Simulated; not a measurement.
Values are calculated unless marked as measured or tabulated.
Gd2+, 62 electrons, occupied as [Kr] 4d10 4f7 5s2 5p5 5d1 6d1 (not the ground configuration).

Code: a radial shooting solver on a logarithmic mesh with Libxc functionals. Model: Dirac Kohn-Sham, PBE, spin-unpolarised, spherical densities, finite nucleus; open shells are shared between the two j in proportion to 2j + 1; Fermi nuclear charge, rms radius 5.1569 fm.

Energy parts (eV):
total: -306866.98
kinetic: 334579.13
electron-nucleus: -752442.33
Hartree: 117774.41
exchange-correlation: -6778.19

Orbitals (lengths in bohr, moments of r in powers of bohr; <r^-3> diverges for s and p1/2):
| orbital | occ. | eigenvalue (eV) | <r^2> | <r^-3> | small-component weight |
|---|---|---|---|---|---|
| 1s1/2 | 2 | -50065.37 | 0.0006549 | - | 5.68e-02 |
| 2s1/2 | 2 | -8281.292 | 0.01022 | - | 1.26e-02 |
| 2p1/2 | 2 | -7865.198 | 0.007417 | - | 1.26e-02 |
| 2p3/2 | 4 | -7169.328 | 0.008651 | 9904 | 1.17e-02 |
| 3s1/2 | 2 | -1853.126 | 0.06815 | - | 3.98e-03 |
| 3p1/2 | 2 | -1672.675 | 0.06348 | - | 3.92e-03 |
| 3p3/2 | 4 | -1529.920 | 0.07055 | 2100 | 3.66e-03 |
| 3d3/2 | 4 | -1218.150 | 0.05633 | 352.7 | 3.54e-03 |
| 3d5/2 | 6 | -1187.047 | 0.05830 | 313.5 | 3.47e-03 |
| 4s1/2 | 2 | -391.0650 | 0.3452 | - | 1.26e-03 |
| 4p1/2 | 2 | -320.7873 | 0.3631 | - | 1.19e-03 |
| 4p3/2 | 4 | -289.0365 | 0.4017 | 468.0 | 1.10e-03 |
| 4d3/2 | 4 | -173.2087 | 0.4605 | 66.78 | 9.32e-04 |
| 4d5/2 | 6 | -167.4673 | 0.4756 | 58.54 | 9.07e-04 |
| 4f5/2 | 3 | -31.1936 | 0.9012 | 8.407 | 5.46e-04 |
| 4f7/2 | 4 | -30.4240 | 0.9249 | 8.114 | 5.36e-04 |
| 5s1/2 | 2 | -71.2593 | 1.949 | - | 2.78e-04 |
| 5p1/2 | 1.66667 | -51.5199 | 2.407 | - | 2.26e-04 |
| 5p3/2 | 3.33333 | -46.9109 | 2.689 | 67.38 | 2.04e-04 |
| 5d3/2 | 0.4 | -20.9505 | 5.218 | 5.432 | 1.07e-04 |
| 5d5/2 | 0.6 | -20.4920 | 5.406 | 4.731 | 1.04e-04 |
| 6s1/2 | 0 | -18.4679 | 11.46 | - | 5.55e-05 |
| 6p1/2 | 0 | -14.0386 | 16.04 | - | 4.01e-05 |
| 6p3/2 | 0 | -13.3657 | 17.61 | 9.932 | 3.67e-05 |
| 6d3/2 | 0.4 | -8.1278 | 34.02 | 0.8951 | 2.18e-05 |
| 6d5/2 | 0.6 | -8.0511 | 34.60 | 0.8028 | 2.16e-05 |

The highest occupied level is 6d5/2 at -8.051 eV. The configuration is held as typed, so some empty levels lie below it. The density falls to 0.001 e/bohr^3 at r = 4.27 bohr. The electron density at the nucleus is 6.285e+05 e/bohr^3. Summed over all electrons, <r^2> = 71.88 bohr^2, which gives a Langevin (diamagnetic) susceptibility term of -56.9 x 10^-6 cm^3/mol.

Run time: the run behind this took 0.29 s on one thread (processor not recorded).
